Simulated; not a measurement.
Problem. Charge is removed step by step from the 4f7/2 level of Lu8+, starting from [Kr] 4d10 4f(5/2: 6, 7/2: 7) 5s2 5p2. Level of theory: Dirac Kohn-Sham, PBE, spin-unpolarised, spherical densities, finite nucleus; open shells fill j = l - 1/2 first; Fermi nuclear charge, rms radius 5.37 fm (a radial shooting solver on a logarithmic mesh with Libxc functionals). At the starting occupation the eigenvalue is -131.33 eV. Estimate the energy to remove one whole electron from this level, the eigenvalue at the end, and how far E(n) bends from a straight line.

Solution. Delta-SCF 145.03 eV; final eigenvalue -159.03 eV; the deviation from the straight line is -3.462 eV at 0.5 electron removed, the largest on the grid computed. Slater's transition state (half an electron removed) gives 144.96 eV. Integrating minus the eigenvalue over the occupation (Janak's theorem) gives 145.03 eV. The mean slope of the eigenvalue, de/dn, is 27.7 eV per electron. Ionisation energy of Lu8+ in the NIST Atomic Spectra Database: 159 eV (theoretical).

Beside tabulated values, note that spin-unpolarised runs miss the spin-polarisation part of the exchange energy of open shells.

Run times: 11 timed runs behind this took 0.14 to 0.15 s of wall time each (median 0.15 s), on one thread (processor not recorded).
